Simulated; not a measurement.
Reactions of CH$_{8}$GeO$_{3}$Si, SMILES `CO[SiH](O)[GeH2][OH]`.

Program: an electronic-structure code. Geometries: PBE0-D4/def2-TZVP. ΔE: electronic, gas phase. CCSD(T)/CBS adds triple-zeta CCSD(T) − MP2 to the extrapolated MP2 energy (def2 sets, frozen cores). This one scheme is used for every species. Functionals use def2-TZVPP. B3LYP here is the variant with VWN-RPA as its local correlation; programs differ in this. Elements past krypton have def2 core potentials. For Br, Ge, In, Se, Ti outer-core shells are correlated without core-valence functions, which leaves a few kJ/mol of doubt a bond. Scalar relativity is left out up to krypton. Each species was taken in one conformer, which may not be the lowest.

```csv
reaction,r2SCAN-D4 (kJ/mol),ωB97X-V (kJ/mol),B3LYP-D4 (kJ/mol),CCSD/CBS(def2) (kJ/mol),CCSD(T)/CBS(def2) (kJ/mol)
`CO[SiH](O)[GeH2][OH]` + `O[SiH3]` → `CO[SiH](O)[SiH2]O` + `[OH][GeH3]`,31,29,31,32,33
`CO[SiH](O)[GeH2][OH]` + H–F → `CO[SiH](O)F` + `[OH][GeH3]`,-154,-154,-150,-156,-150
`CO[SiH](O)[GeH2][OH]` + `C=CC([SiH3])=S` → `C=C[SiH](O)[GeH2][OH]` + `COC([SiH3])=S`,108,111,115,124,121
`CO[SiH](O)[GeH2][OH]` + `O=CO[SiH3]` → `CO[SiH](O)C=O` + `[OH][GeH2][O][SiH3]`,8,-1,1,-13,-10
`CO[SiH](O)[GeH2][OH]` + `[OH][In]([Cl])[Br]` → `C[O][In]([Cl])[Br]` + `[OH][GeH2][SiH](O)O`,7,9,8,7,7
`CO[SiH](O)[GeH2][OH]` + `F[SiH3]` → `[OH][GeH2][SiH3]` + `CO[SiH](O)F`,-42,-37,-36,-39,-38
`CO[SiH](O)[GeH2][OH]` + `OC(O)F` → `CC(O)(O)F` + `[OH][GeH2][SiH](O)O`,-86,-81,-76,-85,-86
`CO[SiH](O)[GeH2][OH]` + `O[SiH2]O` → `CO[SiH](O)O[SiH2]O` + `[OH][GeH3]`,-128,-129,-128,-134,-131
`CO[SiH](O)[GeH2][OH]` + `[F][Ti]([F])([F])[SeH]` → `[OH][GeH2][SiH](O)F` + `C[O][Ti]([F])([F])[SeH]`,-11,-10,-15,-22,-23
`CO[SiH](O)[GeH2][OH]` + `O[SiH2]O[SiH2][SiH3]` → `CO[SiH](O)O[SiH2]O` + `[OH][GeH2][SiH2][SiH3]`,-58,-52,-50,-55,-56
```

Largest T1 diagnostic: 0.023, for `[F][Ti]([F])([F])[SeH]`.

Wall-clock times of runs on species here (2 to 15 atoms): PBE0-D4/def2-TZVPP single point (26 runs), 0.15 to 8 s each on 2 to 4 threads, plus one NVIDIA H100 GPU for 5 of the runs; PBE0-D4/def2-TZVP vibrational analysis (15 runs), 1.2 s to 3.4 min each on 2 to 4 threads, plus one NVIDIA H100 GPU for one of the runs. They ran on various AMD EPYC, Arm Neoverse and Intel Xeon processors (where recorded). Some hosts and some GPUs were shared with other jobs. The program was a development build.
